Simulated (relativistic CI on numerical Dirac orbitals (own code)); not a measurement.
Th³⁺ (5f) in a crystal field

Calculated by Dirac-Coulomb-Breit CI, orbitals from a KLI potential per configuration, a model potential for QED, one configuration in a parametric crystal field, unscaled Slater integrals (own radial code).

Field parameters in Wybourne normalisation; cubic f-shell fields have B⁴₄ = √(5/14) B⁴₀ and B⁶₄ = −√(7/2) B⁶₀. The field is a parameter set, without covalency.

S is read from ⟨S²⟩ = S(S + 1).

Powder χT (cm³ K mol⁻¹) by Van Vleck's formula, with temperature-independent terms:

| Field | 2 K | 5 K | 10 K | 20 K | 50 K | 100 K | 200 K | 300 K |
| --- | --- | --- | --- | --- | --- | --- | --- | --- |
| C2v, B20 = 1430, B22 = -310, B40 = 110, B42 = -1070, B44 = -1290, B60 = -1280, B62 = 80, B64 = -1210, B66 = 680 cm⁻¹ | 0.43 | 0.433 | 0.437 | 0.445 | 0.47 | 0.511 | 0.584 | 0.64 |
| D3d, B20 = -2540, B40 = -4920, B43 = -2540, B60 = -460, B63 = -1160, B66 = 1610 cm⁻¹ | 0.297 | 0.299 | 0.301 | 0.305 | 0.318 | 0.339 | 0.382 | 0.425 |
| D4h, B20 = 3280, B40 = -2410, B44 = -2280, B60 = -940, B64 = -2260 cm⁻¹ | 0.52 | 0.521 | 0.522 | 0.525 | 0.532 | 0.545 | 0.57 | 0.596 |
| Oh, B40 = -6650, B60 = 1360 cm⁻¹ | 0.464 | 0.465 | 0.466 | 0.47 | 0.48 | 0.496 | 0.53 | 0.562 |
| Oh, B40 = 5650, B60 = 1410 cm⁻¹ | 0.175 | 0.177 | 0.18 | 0.186 | 0.205 | 0.235 | 0.297 | 0.358 |
| Oh, B40 = 2840, B60 = 2120 cm⁻¹ | 0.217 | 0.22 | 0.225 | 0.235 | 0.265 | 0.315 | 0.414 | 0.501 |

Q: For C2v, B20 = 1430, B22 = -310, B40 = 110, B42 = -1070, B44 = -1290, B60 = -1280, B62 = 80, B64 = -1210, B66 = 680 cm⁻¹: what effective moment follows at 300 K?

A: μ_eff = √(8χT) = 2.26 μB. The LS value g√(J(J + 1)) of the free ion's ²F°5/2 level is 2.54 μB.
